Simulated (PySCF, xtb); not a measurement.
C4H6OSe, SMILES C=C1CO[C@H]1[SeH]. One conformer was computed; it need not be the lowest.

Harmonic wavenumbers (cm⁻¹) from GFN2-xTB (xtb 6.7.1) at its own minimum, in rising order: 99, 119, 133, 259, 322, 392, 546, 657, 716, 735, 891, 923, 942, 979, 1029, 1041, 1091, 1120, 1158, 1212, 1233, 1392, 1441, 1779, 2074, 2912, 2933, 2956, 3106, 3136.

What does PBE0-D3(BJ)/def2-SVP in PySCF give at its own minimum? (Estimate from the structure and the level; the computed values follow.)

92, 135, 218, 291, 356, 435, 594, 725, 733, 810, 906, 923, 946, 1027, 1054, 1062, 1149, 1185, 1241, 1278, 1325, 1419, 1481, 1817, 2449, 3045, 3099, 3103, 3170, 3273. Paired by order, the mean absolute difference is 68 cm⁻¹ and the zero-point energies are 53.4 and 56.2 kcal/mol.
